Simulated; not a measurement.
Reaction (redistribution): `O[SiH](F)[Si](O)(O)O` + `N#C[Si](Cl)(Cl)Cl` → `O[SiH](Cl)[Si](O)(O)O` + `N#C[Si](F)(Cl)Cl`

Program: an electronic-structure code. Geometries: PBE0-D4/def2-TZVP. ΔE: electronic, gas phase. CCSD(T)/CBS is the MP2 limit (def2-TZVPP, def2-QZVPP) plus CCSD(T) − MP2 in def2-TZVPP, frozen cores. Functionals use def2-TZVPP. B3LYP here is the variant with VWN-RPA as its local correlation; programs differ in this. Each species was taken in one conformer, which may not be the lowest.

Q: Is it downhill or uphill in electronic energy at CCSD(T)/CBS, and by how much? (Estimate.)

A: Computed: Downhill: ΔE = -8.7 kJ/mol.

Q: What do these levels give: PBE0-D4, B3LYP-D4, ωB97M-V, PBE0, SCS-MP2/def2-TZVPP, CCSD/CBS(def2)? (An estimate is asked.)

A: the program gave: PBE0-D4 -9.5, B3LYP-D4 -9.1, ωB97M-V -9.6, PBE0 -9.6, SCS-MP2/def2-TZVPP -7.6, CCSD/CBS(def2) -9.3 kJ/mol.

Largest T1 diagnostic among the species: 0.012.

In def2-TZVPP, CCSD(T) changes the Hartree–Fock value by +3.6 kJ/mol (the triples alone add +0.6 kJ/mol) and MP2 changes it by +6.3 kJ/mol.

Wall-clock times of runs on species here: PBE0-D4/def2-TZVP vibrational analysis (2 runs), 65 to 75 s each. They ran on 4 threads of Intel Xeon 6975P-C (where recorded). Some shared hosts; development build.
